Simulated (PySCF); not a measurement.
Species: C3H12BPSi.
InChI=1S/C3H12BPSi/c1-2-3-6-5-4/h5H,2-4,6H2,1H3

A linear-response calculation (PySCF, def2-SVPD basis, gas phase, vertical, core orbitals frozen in the response) gave these numbers; the functional is withheld.

Orbital energies (eV): HOMO-3 -10.80, HOMO-2 -10.28, HOMO-1 -9.69, HOMO -8.40, LUMO -0.51, LUMO+1 1.08, LUMO+2 1.18.

```tsv
state	E (eV)	f	main configurations (H = HOMO, L = LUMO)
S1	4.84	0.101	H→L (90%)
S2	5.73	0.078	H-1→L (67%), H-2→L (18%)
S3	6.17	0.014	H-4→L (57%), H-3→L (30%)
S4	6.36	0.023	H→L+2 (67%), H→L+5 (12%)
S5	6.66	0.078	H→L+1 (70%)
S6	7.03	0.065	H→L+5 (55%), H→L+2 (18%), H→L+4 (11%)
```

Triplets, Tamm–Dancoff:

```
state  E (eV)  λ (nm)  main configurations (H = HOMO, L = LUMO)
   T1    3.51   353.7                                 H→L (96%)
   T2    5.13   241.7                  H-1→L (65%), H-2→L (19%)
   T3    5.55   223.5                  H-4→L (60%), H-3→L (27%)
   T4    5.82   213.2      H→L+5 (38%), H→L+2 (35%), H→L+1 (9%)
```

Vertical ionisation energy by ΔSCF with the same functional: 9.11 eV. Mean static polarisability: 110.5 au.

Problem. Name the functional.
A. PBE
B. CAM-B3LYP
C. HF
D. B3LYP

Solution. B. CAM-B3LYP is range-separated, 19% exact exchange at short range and 65% at long range (ω = 0.33 bohr⁻¹). In this run −ε(HOMO) = 8.40 eV differs from the ΔSCF value by -0.71 eV, and S1 differs from the orbital gap of 7.89 eV by -3.05 eV. The ratio −ε(HOMO)/IP is 0.92. Usual ranges for neutral molecules in this basis: 0.85 to 0.93 with CAM-B3LYP, 0.5 to 0.7 with PBE, 0.67 to 0.83 with B3LYP; Hartree–Fock can't fall below 1, since the ion's relaxation only lowers the ΔSCF value. The other options: PBE, a GGA without exact exchange; HF, time-dependent Hartree–Fock, 100% exact exchange; B3LYP, a global hybrid with 20% exact exchange.

Computed with TDDFT CAM-B3LYP/def2-SVPD, vertical, gas phase, core orbitals frozen in the response in PySCF 2.14.0, density-fitted response routines. Geometry: PBE0-D3(BJ)/def2-SVP, one conformer, isolated molecule.

The values belong to the conformer `[BH2:1][PH:2][SiH2:3][CH2:4][CH2:5][CH3:6]`: B1–P2–Si3–C4 177°, P2–Si3–C4–C5 172°, Si3–C4–C5–C6 62°.

The TDDFT CAM-B3LYP/def2-SVPD run behind this (18 atoms in its input) took 2.7 min of wall time on one thread of Arm Neoverse V1, with a peak memory of 1.1 GiB. The host was shared, so the time is rough.
